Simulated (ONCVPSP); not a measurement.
# Scattering properties, ONCV potential for Np

ONCVPSP 4.0.1 input, shortened (lines: element, Z, core and valence counts, functional; n l f; lmax; l rc ep ncon nbas qcut; lloc lpopt rc5 dvloc0; l nproj debl; icmod fcfact rcfact), PBE, fully relativistic:

```
  Np 93.00   15    3        4      upf
    1    0    2.00
    2    0    2.00
    2    1    6.00
    3    0    2.00
    3    1    6.00
    3    2   10.00
    4    0    2.00
    4    1    6.00
    4    2   10.00
    4    3   14.00
    5    0    2.00
    5    1    6.00
    5    2   10.00
    6    0    2.00
    6    1    6.00
    5    3    4.00
    6    2    1.00
    7    0    1.00
    3
    0    3.55    0.00    4    8    2.00
    1    3.40    0.09    3    7    2.70
    2    2.85    0.00    3    7    3.40
    3    1.60    0.00    3    8   12.10
    4    4    1.35    3.00
    0    2    0.70
    1    2    2.10
    2    2    3.80
    3    2    2.00
    0    0.00    0.00
```

Open shells are filled in proportion to 2j + 1.

In the p channel the program set the typed energies aside and used 0.050, 2.150 Ha (j = l + 1/2; the other j can differ).

The phase is arctan(r·R′/R) of the radial function R(r), unwrapped; energies in Ha, scanned from -2 to 5 Ha. A pole is an energy at which the radial function vanishes at the test radius. The pseudo phase is shifted by a multiple of π to meet the all-electron one at the reference energy, and phase errors are pseudo minus all-electron; the curves can meet again beyond the range given. Levels narrower than the energy grid can be missing from the lists of poles.

| channel | radius (bohr) | reference energy (Ha) | poles, all-electron | poles, pseudo | unbroken range about the reference energy with phases within 0.05 rad | phase error 1 Ha above the reference energy (rad) |
| --- | --- | --- | --- | --- | --- | --- |
| s | 3.61 | -0.35 | 0.24, 2.81 | 0.24, 1.24, 3.04 | below 0.9 | -0.002 |
| p3/2 | 3.44 | 0.05 | -0.97, 1.15, 4.33 | -1.21, 1.07, 2.79 | -0.3 to 2.3 | -0.016 |
| p1/2 | 3.44 | 0.05 | -1.35, 0.81, 3.81 | -0.69, 0.77, 3.04 | -0.6 to 2.8 | -0.012 |
| d5/2 | 2.89 | -0.28 | 0.32, 3.67 | 0.32, 3.67 | below 1.4 | -0.003 |
| d3/2 | 2.89 | -0.30 | 0.24, 3.53 | 0.24, 3.53 | the whole range | -0.000 |
| f7/2 | 1.62 | -0.36 | 0.66 | 0.66 | the whole range | +0.000 |
| f5/2 | 1.62 | -0.40 | 0.58 | 0.58 | the whole range | +0.000 |

Note: ghosts flagged at negative energy: s at -103.6 eV, p3/2 at -33.2 eV, p1/2 at -19.0 eV (a further GHOST(-) flag falls on a real empty level of the atom); GHOST(+) flagged for s at 34.3 eV, p3/2 at 74.4 eV. A true bound ghost makes a file unfit for plane-wave use.

Phases in the d5/2 channel:

```
E (Ha)  all-electron  pseudo
 -1.98         1.326   1.326
 -1.62         1.280   1.280
 -1.26         1.197   1.196
 -0.90         0.996   0.995
 -0.54         0.090   0.088
 -0.18        -1.216  -1.216
  0.18        -1.511  -1.512
  0.54        -1.649  -1.651
  0.90        -1.783  -1.788
  1.26        -2.055  -2.074
  1.62        -3.268  -3.344
  1.98        -4.285  -4.298
  2.34        -4.505  -4.509
  2.70        -4.597  -4.598
  3.06        -4.650  -4.651
  3.42        -4.689  -4.689
  3.78        -4.723  -4.723
  4.14        -4.755  -4.756
  4.50        -4.793  -4.798
  4.86        -4.847  -4.867
```

The phases are scanned on a grid, which can step over a narrow ghost, so a range of agreement may be shorter than given.

Run time: the ONCVPSP run behind this took 13 s of wall time on one thread (processor not recorded).
